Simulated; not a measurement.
Reactions of C₂HF₃Si (`C#C[Si](F)(F)F`).

Program: an electronic-structure code. Geometries: PBE0-D4/def2-TZVP. ΔE: electronic, gas phase. CBS: MP2 limit from def2 TZ/QZ plus the TZ coupled-cluster correction, frozen cores. This one scheme is used for every species. def2 core potentials past Kr. For Br, Ge, Se, Sn outer-core shells are correlated without core-valence functions, which leaves a few kJ/mol of doubt a bond. Scalar relativity is left out up to krypton. One conformer a species, not always the lowest.

```csv
reaction,CCSD(T)/CBS(def2) (kcal/mol)
`C#C[Si](F)(F)F` + `CO[SiH2][SiH3]` → `C#C[SiH](F)F` + `FCO[SiH2][SiH3]`,49.4
`C#C[Si](F)(F)F` + `Cl[SiH2]Cl` → `F[Si](F)(F)[SiH](Cl)Cl` + `C#C`,14.6
`C#C[Si](F)(F)F` + H₂Se → `C#C[SeH]` + `F[SiH](F)F`,?
`C#C[Si](F)(F)F` + HBr → `F[Si](F)(F)Br` + `C#C`,?
`C#C[Si](F)(F)F` + `C=C(C)CS` → `F[Si](F)(F)CS` + `C#CC(=C)C`,5.4
`C#C[Si](F)(F)F` + CH₃SH → `F[Si](F)(F)CS` + `C#C`,?
`C#C[Si](F)(F)F` + `Cl[Si](Cl)(Cl)[GeH3]` → `F[Si](F)(F)[GeH3]` + `C#C[Si](Cl)(Cl)Cl`,3.8
`C#C[Si](F)(F)F` + `F[SiH2][SnH3]` → `F[Si](F)(F)[SnH3]` + `C#C[SiH2]F`,0.4
`C#C[Si](F)(F)F` + CH₃SH → `C#CSC` + `F[SiH](F)F`,15.6
`C#C[Si](F)(F)F` + `COB(Cl)Cl` → `C#C[Si](F)(F)Cl` + `COB(F)Cl`,-0.1
```

(1) Fill in the missing values. (Estimate.)

Largest T1 diagnostic: 0.013, for `F[Si](F)(F)[SnH3]`.

Answers

(1) Computed: `C#C[Si](F)(F)F` + H₂Se → `C#C[SeH]` + `F[SiH](F)F`: +19.2 kcal/mol; `C#C[Si](F)(F)F` + HBr → `F[Si](F)(F)Br` + `C#C`: -10.8 kcal/mol; `C#C[Si](F)(F)F` + CH₃SH → `F[Si](F)(F)CS` + `C#C`: +9.5 kcal/mol.

Wall-clock times of runs on species here (2 to 13 atoms): PBE0-D4/def2-TZVP relaxation (26 runs), 2.4 to 45 s each on 2 to 4 threads, plus one NVIDIA H100 GPU for one of the runs; PBE0-D4/def2-TZVP vibrational analysis (23 runs), 3.5 s to 4.4 min each on 2 to 4 threads, plus one NVIDIA H100 GPU for one of the runs. They ran on various AMD EPYC, Arm Neoverse and Intel Xeon processors (where recorded). Some hosts and some GPUs were shared, and the program was a development build.
